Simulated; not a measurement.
The gradient vanishes at this geometry of H4N, reached from a start meant as NH4, here planar (D2h) with two N–H bonds stretched to 1.27 Å.

```xyz
5

N      0.0000     0.0000     0.0000
H      0.9987     0.0000     0.0000
H      0.0000     1.2724     0.0000
H     -0.9987     0.0000     0.0000
H      0.0000    -1.2724     0.0000
```
Charge 0, spin multiplicity 2.

Problem. A frequency calculation with frozen-core CCSD(T)/def2-TZVP, unrestricted as run follows. What does it show?

Solution. Saddle of order 2, 2531i, 1756i cm⁻¹. Modes (cm⁻¹): 2531i, 1756i, 138, 1150, 1269, 1652 (the lowest ones). The lowest imaginary mode moves mainly H3, H5, H4, H2. Stepping along the imaginary modes and relaxing lowers the energy by 71.1 kcal/mol: it ends as separated H3N + H (closest contact H3···H4 3.7 Å), SMILES N.[H], and the point group is then Cs (shallow minimum of a very loose contact (lowest mode 24 cm⁻¹)). At the final point <S²> of the reference = 0.75. Which piece holds the spin is not read from the run. At the first point: The reference is somewhat spin-contaminated (<S²> = 0.82, T1 = 0.022), so the sizes of the imaginary wavenumbers should be taken with care. At the end point: Distances between the pieces and their soft modes are only loosely converged.
